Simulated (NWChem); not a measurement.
# Si$_{2}$H$_{2}$, singlet; SMILES of its parts [SiH].[SiH]

```xyz
4

Si    -0.0754     1.0525     0.0000
Si     0.0754    -1.0525     0.0000
H      1.0941     2.0127     0.0000
H     -1.0941    -2.0127     0.0000
```
Atoms are numbered in this order, from 1.

Program: NWChem. Pople sets run with spherical d functions. Low-valent species are run as closed-shell singlets; no triplet was tried in these runs. The geometry was optimised at PBE-D3(BJ)/def2-SVP. Ions are spin-unrestricted doublets at the neutral geometry; other ion states weren't tried.

| level | basis functions | vertical ionisation energy, ΔSCF (eV) | −ε(HOMO) (eV) | ΔSCF minus −ε(HOMO) (eV) |
|---|---|---|---|---|
| CAM-B3LYP/STO-3G | 20 | 4.40 | 2.83 | 1.57 |
| CAM-B3LYP/3-21G | 30 | 8.14 | 7.09 | 1.05 |
| CAM-B3LYP/6-31G* | 40 | 7.93 | 6.97 | 0.96 |
| CAM-B3LYP/6-31+G* | 48 | 7.96 | 7.05 | 0.91 |
| CAM-B3LYP/6-311G** | 64 | 7.96 | 7.04 | 0.92 |
| CAM-B3LYP/6-311++G** | 74 | 7.95 | 7.06 | 0.89 |
| CAM-B3LYP/def2-TZVPD | 104 | 7.90 | 7.03 | 0.87 |
